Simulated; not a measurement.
Reaction (ligand exchange at a Zn–O bond): `C[O][Zn][NH2]` + NH₃ → `[NH2][Zn][NH2]` + CH₃OH

Program: an electronic-structure code. Geometries: PBE0-D4/def2-TZVP. ΔE: electronic, gas phase. CCSD(T)/CBS is the MP2 limit (def2-TZVPP, def2-QZVPP) plus CCSD(T) − MP2 in def2-TZVPP, frozen cores. This one scheme is used for every species. Functionals use def2-TZVPP. B3LYP here is the variant with VWN-RPA as its local correlation; programs differ in this. HSE06 is defined as in plane-wave codes. Scalar relativity is left out up to krypton. Each species was taken in one conformer, which may not be the lowest.

| level | ΔE (kJ/mol) | difference from CCSD(T)/CBS |
| --- | --- | --- |
| LDA (SPW92) | 9.6 | -5.5 |
| revPBE-D4 | 16.9 | 1.8 |
| r2SCAN-D4 | 17.7 | 2.6 |
| B97M-V | 22.1 | 7.0 |
| PBE0-D4 | 13.8 | -1.3 |
| B3LYP-D4 | 17.9 | 2.8 |
| r2SCANh-D4 | 16.7 | 1.6 |
| HSE06-D4 | 13.8 | -1.3 |
| BHLYP-D4 | 17.7 | 2.6 |
| CAM-B3LYP-D4 | 16.1 | 1.0 |
| ωB97X-V | 15.8 | 0.7 |
| ωB97M-V | 13.8 | -1.3 |
| B2PLYP | 16.7 | 1.6 |
| PBE-QIDH | 13.9 | -1.2 |
| PBE | 14.3 | -0.8 |
| revPBE | 15.4 | 0.3 |
| BLYP | 18.1 | 3.0 |
| PBE0 | 12.9 | -2.2 |
| B3LYP | 16.4 | 1.3 |
| r2SCAN0 | 15.0 | -0.1 |
| HSE06 | 13.0 | -2.1 |
| BHLYP | 16.3 | 1.2 |
| CAM-B3LYP | 15.1 | 0.0 |
| LC-ωPBE | 12.3 | -2.8 |
| RPA@PBE/def2-TZVPP | 17.1 | 2.0 |
| HF/def2-SVP | 30.5 | 15.4 |
| MP2/def2-SVP | 30.9 | 15.8 |
| CCSD/def2-SVP | 31.3 | 16.2 |
| CCSD(T)/def2-SVP | 31.8 | 16.7 |
| HF/def2-TZVPP | 19.9 | 4.8 |
| MP2/def2-TZVPP | 14.0 | -1.1 |
| SCS-MP2/def2-TZVPP | 16.0 | 0.9 |
| CCSD/def2-TZVPP | 15.7 | 0.6 |
| CCSD(T)/def2-TZVPP | 15.8 | 0.7 |
| HF/def2-QZVPP | 21.1 | 6.0 |
| MP2/def2-QZVPP | 14.0 | -1.1 |
| SCS-MP2/def2-QZVPP | 15.9 | 0.8 |
| HF/CBS(def2) | 21.3 | 6.2 |
| MP2/CBS(def2) | 13.3 | -1.8 |
| CCSD/CBS(def2) | 15.1 | 0.0 |
| CCSD(T)/CBS | 15.1 | 0 |

Largest T1 diagnostic among the species: 0.016.

In def2-TZVPP, CCSD(T) changes the Hartree–Fock value by −4.1 kJ/mol (the triples alone add +0.1 kJ/mol) and MP2 changes it by −5.9 kJ/mol. Leaving LDA and LC-ωPBE aside and taking each functional with its dispersion term where it has one, the values spread over 8.3 kJ/mol, from PBE0-D4 to B97M-V. LDA lies −4.7 kJ/mol from PBE without D4.

CCSD(T)/CBS has its own doubt, a few kJ/mol, so smaller differences from it don't rank the levels.

Wall-clock times of runs on species here (4 to 9 atoms): CCSD(T)/def2-SVP single point (2 runs), 0.51 to 0.55 s each on 2 threads; PBE0-D4/def2-TZVPP single point (4 runs), 0.46 to 1.2 s each on 2 to 4 threads; CAM-B3LYP-D4/def2-TZVPP single point (4 runs), 0.56 to 1.5 s each on 2 to 4 threads; wB97X-V/def2-TZVPP single point (4 runs), 1.9 to 4 s each on 2 to 4 threads; CCSD(T)/def2-TZVPP single point (2 runs), 1.6 to 6.5 s each on 2 threads; CCSD(T)/def2-QZVPP single point (2 runs), 10 to 87 s each on 2 threads. They ran on AMD EPYC 7R13 or AMD EPYC 9R45 (where recorded). Some hosts were shared, and the program was a development build.
